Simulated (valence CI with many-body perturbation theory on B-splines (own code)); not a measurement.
Rf⁴¹⁺ in three bases

Computed by relativistic CI+MBPT: three valence electrons over a frozen Dirac-Fock core [Kr] 4d10 4f14, a basis of 9 s, 9 p, 8 d, 6 f, 3 g, 1 h functions for each j, with the one-electron correlation potential Σ1, the two-electron term Σ2, the three-electron term Σ3, Breit, model QED; selected CI, second order for the rest, scaled by the run's own slope (own B-spline code, finite nucleus).

The last digits are not significant, and no measured levels were compared; by estimate large intervals hold to a few tenths of a per cent, small ones and those within an open d or f shell to about a per cent. The list stops below the first excitations out of the core. The start configuration was taken from a lighter ion of the sequence.

The reference run has the lowest level (5s^2 5p1/2) J=1/2 and an ionisation energy of 1709.88 eV. Its largest variational space holds 4636 state functions.

Levels are named by their leading jj configuration (3d3/2^4 stands for four electrons in 3d with j = 3/2), which in mixed levels can hold well under half, so a name can repeat and another be missing. Letters in brackets count levels of one name in rising energy.

Changed runs:
A. basis 6 s, 6 p, 5 d, 3 f, 1 g
B. basis 5 s, 5 p, 4 d, 2 f

Excitation energies of the reference run in cm⁻¹, and shifts in cm⁻¹:

```tsv
Level	Reference	A	B
(5s 5p1/2^2) J=1/2	759348	-0.8	+36
(5s^2 5p3/2) J=3/2	1332270	-76	-132
(5s 5p1/2 5p3/2) J=3/2 [a]	2004510	-267	-594
(5s 5p1/2 5p3/2) J=5/2	2059350	-122	-174
(5s 5p1/2 5p3/2) J=3/2 [b]	2127160	-7.1	+141
(5s 5p1/2 5p3/2) J=1/2	2132700	-16	+78
Ionisation energy (eV)	1709.88	-0.039	-0.08
```

Run times: 3 timed runs behind this took 58 to 75 s of wall time each, on one thread of Arm Neoverse V2. The hosts were shared with other jobs, which can slow a run.
